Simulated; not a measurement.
`O[SiH]([SiH3])Cl` + `O[SiH2][CH2][GeH2][OH]` → `[OH][GeH2][CH2][SiH](O)Cl` + `O[SiH2][SiH3]`  (redistribution)

Computed with an electronic-structure code on PBE0-D4/def2-TZVP structures; ΔE is electronic, products minus reactants. CCSD(T)/CBS adds triple-zeta CCSD(T) − MP2 to the extrapolated MP2 energy (def2 sets, frozen cores). Functionals use def2-TZVPP. B3LYP here is the variant with VWN-RPA as its local correlation; programs differ in this. For Ge outer-core shells are correlated without core-valence functions, which leaves a few kJ/mol of doubt a bond. Scalar relativity is left out up to krypton. Each species was taken in one conformer, which may not be the lowest.

(1) Is it downhill or uphill in electronic energy at CCSD(T)/CBS, and by how much? (Estimate.)

(2) What do these levels give: r2SCAN-D4, B3LYP-D4, r2SCAN, PBE0, MP2/def2-TZVPP, HF/def2-QZVPP? (Estimate.)

Largest T1 diagnostic among the species: 0.012.

## Answers

(1) The calculation gave: Nearly level: ΔE = +0.4 kJ/mol.

(2) Computed: r2SCAN-D4 -1.5, B3LYP-D4 0.8, r2SCAN -1.3, PBE0 -0.7, MP2/def2-TZVPP 0.6, HF/def2-QZVPP 3.3 kJ/mol.

Wall times of runs on species here: PBE0-D4/def2-TZVP vibrational analysis (2 runs), 80 s to 3.2 min each. They ran on 2 threads of AMD EPYC 7R13 (where recorded). Some shared hosts; development build.
